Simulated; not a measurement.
# Which is lower?

Two relaxed structures of CH2BOSe (charge +1), singlet (PBE0-D4/def2-TZVP; forces vanish, vibrations not checked).

A:

```tsv
atom	x (Å)	y (Å)	z (Å)
B1	-0.1400	0.4261	-0.2827
Se2	0.8712	-0.7658	-1.4474
C3	0.3264	-0.8616	0.2968
O4	0.3819	-1.6315	1.2986
H5	-0.6808	1.4696	-0.2743
H6	0.8613	-2.4690	1.1587
```

B:

```
6
angstrom
B -0.4694 1.0526 -0.2257
Se 0.5519 -0.3702 -1.1771
C 0.6457 -1.4309 0.2810
O 0.7165 -2.1056 1.1722
H -0.6998 1.9489 -0.9641
H -0.7450 0.9052 0.9136
```

Program: an electronic-structure code. Basis: def2-TZVPP. Cores are frozen in the correlated methods. Filled d shells of the heavier atoms are correlated. The def2 sets are not built for correlating such inner shells, so the correlated values are less sure here. B3LYP uses VWN-RPA correlation.

Which structure is lower at CCSD(T), and by how much? (Judge from chemistry; the value comes from the calculation.)

By the calculation: B, by 0.147 eV (electronic energy, against the other). By their contacts, A is CH₂BOSe ([OH][C]1[BH][Se]1), total charge +1 and B is CH₂BOSe ([BH2][Se][C][O]), total charge +1.

Do the other methods give the same order? (A judgement: the text doesn't fix the answer.)

By the calculation: Not all: PBE-D4, r2SCAN-D4, PBE0-D4 give the other order.

```tsv
method	E(B) − E(A) (eV)
PBE-D4	0.150
r2SCAN-D4	0.084
PBE0-D4	0.149
B3LYP-D4	-0.071
wB97M-V	-0.056
HF	-0.515
MP2	-0.103
CCSD	-0.202
CCSD(T)	-0.147
```

T1 diagnostic: at most 0.016.

Labels in which every atom is bracketed show which atoms are joined, not bond orders.

For scale, one of the runs: CCSD(T)/def2-TZVPP, 169 basis functions, launched by `dft run in.yaml --threads 2 --pin off --events-out ev --progress --plain --max-ram 4352MiB`. Hardware: 2 CPU threads of an AMD EPYC 9R45, shared host. Wall time 21 s; peak host memory 1.5 GiB.
